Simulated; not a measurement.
Reactions of B3H5Se, SMILES `BBB[SeH]`.

Program: an electronic-structure code. Geometries: PBE0-D4/def2-TZVP. ΔE: electronic, gas phase. CCSD(T)/CBS is the MP2 limit (def2-TZVPP, def2-QZVPP) plus CCSD(T) − MP2 in def2-TZVPP, frozen cores. This one scheme is used for every species, atoms too. No spin–orbit coupling; open shells (•) take unrestricted orbitals. Spin–orbit coupling would lower the free atoms: a little for B; clearly for Se. For Br, Se outer-core shells are correlated without core-valence functions, so the limit isn't a true one: a few kJ/mol of doubt a bond, and 10 to 20 or more in all where bonds break to atoms. Scalar relativity is left out up to krypton. One conformer a species, not always the lowest.

```json
{"reaction": "`BBB[SeH]` + HBr → `BBBr` + `B[SeH]`", "MP2/CBS(def2) (eV)": "-0.90"}
{"reaction": "`BBB[SeH]` + H₂O → `BBO` + `B[SeH]`", "MP2/CBS(def2) (eV)": "-1.17"}
{"reaction": "`BBB[SeH]` + `C=CCF` → `BBC(F)C=C` + `B[SeH]`", "MP2/CBS(def2) (eV)": "0.04"}
{"reaction": "`BBB[SeH]` + H₂ → `B[SeH]` + `BB`", "MP2/CBS(def2) (eV)": "-0.08"}
{"reaction": "`BBB[SeH]` → 3 B• + 5 H• + Se•", "MP2/CBS(def2) (eV)": "30.37"}
{"reaction": "`BBB[SeH]` + H–F → `FB[SeH]` + `BB`", "MP2/CBS(def2) (eV)": "-1.15"}
{"reaction": "`BBB[SeH]` + NH₃ → `NB[SeH]` + `BB`", "MP2/CBS(def2) (eV)": "-1.11"}
{"reaction": "`BBB[SeH]` + `OCO` → `OCOB[SeH]` + `BB`", "MP2/CBS(def2) (eV)": "-1.07"}
{"reaction": "`BBB[SeH]` + HCl → `ClBB[SeH]` + BH₃", "MP2/CBS(def2) (eV)": "-0.89"}
{"reaction": "`BBB[SeH]` + `C[SiH](O)F` → `BBO[SiH](C)F` + `B[SeH]`", "MP2/CBS(def2) (eV)": "-1.16"}
```

(1) Give the CCSD(T)/CBS values in the same order. (An estimate is asked.)

Largest T1 diagnostic: 0.014, for `BBB[SeH]`.

Results:

(1) Computed: -0.83, -1.15, 0.10, -0.10, 30.04, -1.14, -1.05, -1.02, -0.80, -1.13 eV.

Wall-clock times of runs on species here (2 to 13 atoms): PBE0-D4/def2-TZVPP single point (21 runs), 0.05 to 4.1 s each; PBE0-D4/def2-TZVP vibrational analysis (18 runs), 0.15 s to 3.7 min each. They ran on 2 to 4 threads of various AMD EPYC, Arm Neoverse and Intel Xeon processors (where recorded). Some hosts were shared, so the times are rough. The program was a development build.
